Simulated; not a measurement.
CH₄F₂SeSi, SMILES `FC[SiH](F)[SeH]`. Total charge 0; spin multiplicity 1.

```xyz
9

F     1.545   -0.857   -1.430
C     0.300   -0.387   -1.038
Si    0.382    0.359    0.688
F     0.907   -0.768    1.687
Se   -1.666    1.124    1.268
H    -0.034    0.368   -1.758
H    -0.412   -1.220   -1.073
H     1.299    1.516    0.770
H    -2.322   -0.135    0.887
```

(1) List the harmonic frequencies (cm⁻¹, unscaled) at PBE0-D4/def2-TZVP. (Best estimate.)

(2) Is this a minimum?

(3) Give the ideal-gas thermochemistry at 298.15 K and 1 bar (rigid rotor, harmonic oscillator; point group C1, symmetry number 1).

Answers

(1) The calculation gave: 81, 104, 170, 204, 236, 273, 429, 609, 681, 752, 820, 842, 914, 1071, 1245, 1318, 1451, 2260, 2436, 3040, 3095.

(2) Yes, all 21 modes are real.

(3) Zero-point energy 131.8 kJ/mol; H(298) − E = 153.6 kJ/mol; entropy 365.8 J/(mol·K), of which translation 172.2, rotation 119.4, vibration 74.1; G(298) − E = 44.5 kJ/mol. Modes under 100 cm⁻¹ are hindered rotations or soft bends, so the harmonic entropy is rough.

Wall times of runs on this molecule (9 atoms): PBE0-D4/def2-TZVP relaxation, 23 s; PBE0-D4/def2-TZVP vibrational analysis, 89 s. They ran on 4 threads (processor not recorded). The program was a development build.
